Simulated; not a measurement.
Results of a calculation; reference values are marked as such.
All-electron atom: Ni4+ in [Ar] 3d6. Level of theory: Dirac Kohn-Sham, PBE, spin-unpolarised, spherical densities, finite nucleus; open shells are shared between the two j in proportion to 2j + 1; Fermi nuclear charge, rms radius 3.7757 fm (a radial shooting solver on a logarithmic mesh with Libxc functionals).

Spin-orbit splittings of the eigenvalues, e(l+1/2) - e(l-1/2), with zeta = 2 splitting/(2l+1) and mean radii in bohr:

\begin{tabular}{lrrrrr}
shell & occ. & splitting (eV) & zeta (eV) & <r> j=l-1/2 & <r> j=l+1/2 \\ \hline
2p & 6 & 17.48 & 11.65 & 0.2131 & 0.2163 \\
3p & 6 & 2.318 & 1.545 & 0.7513 & 0.7601 \\
3d & 6 & 0.2982 & 0.1193 & 0.8382 & 0.8416 \\
4p & 0 & 0.3088 & 0.2059 & 2.179 & 2.196 \\
\end{tabular}

Run time: the calculation behind this needed 0.14 s of wall time on one thread (processor not recorded).
